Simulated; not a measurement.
Reactions of `CO[SiH](F)O[SiH2]Cl`.

Calculated with an electronic-structure code (gas phase, PBE0-D4/def2-TZVP geometries, no zero-point term in ΔE). CBS: MP2 limit from def2 TZ/QZ plus the TZ coupled-cluster correction, frozen cores. This one scheme is used for every species. DFT in def2-TZVPP. For Se outer-core shells are correlated without core-valence functions, which leaves a few kJ/mol of doubt a bond. Scalar relativity is left out up to krypton. One conformer a species, not always the lowest.

| reaction | B2PLYP (eV) | ωB97M-V (eV) | CCSD/CBS(def2) (eV) | CCSD(T)/CBS(def2) (eV) |
| --- | --- | --- | --- | --- |
| `CO[SiH](F)O[SiH2]Cl` + `N[Si](F)(F)Cl` → `F[Si](F)(Cl)N[SiH2]Cl` + `CO[SiH](O)F` | 0.55 | 0.53 | 0.56 | 0.54 |
| `CO[SiH](F)O[SiH2]Cl` + HCl → `Cl[SiH2]Cl` + `CO[SiH](O)F` | 0.20 | 0.20 | 0.24 | 0.23 |
| `CO[SiH](F)O[SiH2]Cl` + `CCS` → `CCS[SiH2]Cl` + `CO[SiH](O)F` | 0.60 | 0.56 | 0.61 | 0.56 |
| `CO[SiH](F)O[SiH2]Cl` + `C[Se][SiH](O)F` → `CO[SiH](F)[Se]C` + `O[SiH](F)O[SiH2]Cl` | 0.01 | 0.00 | 0.00 | -0.01 |
| `CO[SiH](F)O[SiH2]Cl` + H₂Se → `Cl[SiH2][SeH]` + `CO[SiH](O)F` | 0.64 | 0.63 | 0.63 | 0.61 |
| `CO[SiH](F)O[SiH2]Cl` + CH₃NH₂ → `CN[SiH2]Cl` + `CO[SiH](O)F` | 0.51 | 0.50 | 0.55 | 0.53 |
| `CO[SiH](F)O[SiH2]Cl` + `SBCl` → `CSBCl` + `O[SiH](F)O[SiH2]Cl` | -0.52 | -0.53 | -0.53 | -0.56 |

Largest T1 diagnostic: 0.013, for `SBCl`.

Wall-clock times of runs on species here: PBE0-D4/def2-TZVP vibrational analysis (12 runs), 1.5 s to 3.3 min each. They ran on 2 to 4 threads of various AMD EPYC and Intel Xeon processors (where recorded), plus one NVIDIA H100 GPU for one of the runs. Some shared hosts and GPUs; development build.
